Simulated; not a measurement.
`C[SiH]1C[SiH2]C1`. Total charge 0; spin multiplicity 1. The structure was optimised at the PBE0-D4/def2-TZVP level.

```xyz
15

C    -1.961    1.085   -0.324
Si   -0.605    0.090    0.488
C     1.129    0.856    0.490
Si    1.769   -0.849   -0.019
C     0.023   -1.427   -0.459
H    -2.164    1.998    0.241
H    -1.678    1.370   -1.341
H    -2.887    0.506   -0.380
H    -1.011   -0.289    1.872
H     1.504    1.298    1.412
H     1.246    1.583   -0.320
H     2.765   -0.870   -1.128
H     2.332   -1.601    1.135
H    -0.167   -1.335   -1.533
H    -0.294   -2.416   -0.133
```

(1) What is the dipole moment at B3LYP/def2-TZVPP? (An estimate is asked.)

(2) And with PBE, r2SCAN, ωB97M-V? (Best estimate.)

(3) Give the Mulliken charges with B3LYP, ωB97M-V, PBE in def2-TZVPP. (An estimate is asked.)

## Answers

(1) The program gave: 1.10 D, with components (-0.73, 0.59, -0.56) D in this frame, pointing from negative to positive charge.

(2) The program gave: PBE 1.16 D, r2SCAN 1.17 D, ωB97M-V 1.10 D.

(3) Computed: 
```json
{"atom": "C1", "B3LYP": "-0.38", "ωB97M-V": "-0.43", "PBE": "-0.37"}
{"atom": "Si2", "B3LYP": "0.40", "ωB97M-V": "0.37", "PBE": "0.29"}
{"atom": "C3", "B3LYP": "-0.39", "ωB97M-V": "-0.46", "PBE": "-0.31"}
{"atom": "Si4", "B3LYP": "0.33", "ωB97M-V": "0.27", "PBE": "0.24"}
{"atom": "C5", "B3LYP": "-0.39", "ωB97M-V": "-0.46", "PBE": "-0.31"}
{"atom": "H6", "B3LYP": "0.10", "ωB97M-V": "0.12", "PBE": "0.11"}
{"atom": "H7", "B3LYP": "0.09", "ωB97M-V": "0.11", "PBE": "0.10"}
{"atom": "H8", "B3LYP": "0.10", "ωB97M-V": "0.12", "PBE": "0.11"}
{"atom": "H9", "B3LYP": "-0.10", "ωB97M-V": "-0.04", "PBE": "-0.08"}
{"atom": "H10", "B3LYP": "0.10", "ωB97M-V": "0.12", "PBE": "0.09"}
{"atom": "H11", "B3LYP": "0.10", "ωB97M-V": "0.13", "PBE": "0.10"}
{"atom": "H12", "B3LYP": "-0.09", "ωB97M-V": "-0.04", "PBE": "-0.07"}
{"atom": "H13", "B3LYP": "-0.08", "ωB97M-V": "-0.03", "PBE": "-0.07"}
{"atom": "H14", "B3LYP": "0.10", "ωB97M-V": "0.13", "PBE": "0.10"}
{"atom": "H15", "B3LYP": "0.10", "ωB97M-V": "0.12", "PBE": "0.09"}
```

B3LYP here is the variant with VWN-RPA as its local correlation; programs differ in this.

Wall-clock times of runs on this molecule (15 atoms): PBE0-D4/def2-TZVPP single point, 3.7 s; wB97M-V/def2-TZVPP single point, 13 s; PBE0-D4/def2-TZVP relaxation, 37 s. They ran on 4 threads of AMD EPYC 7B13. The hosts were shared, and the program was a development build.
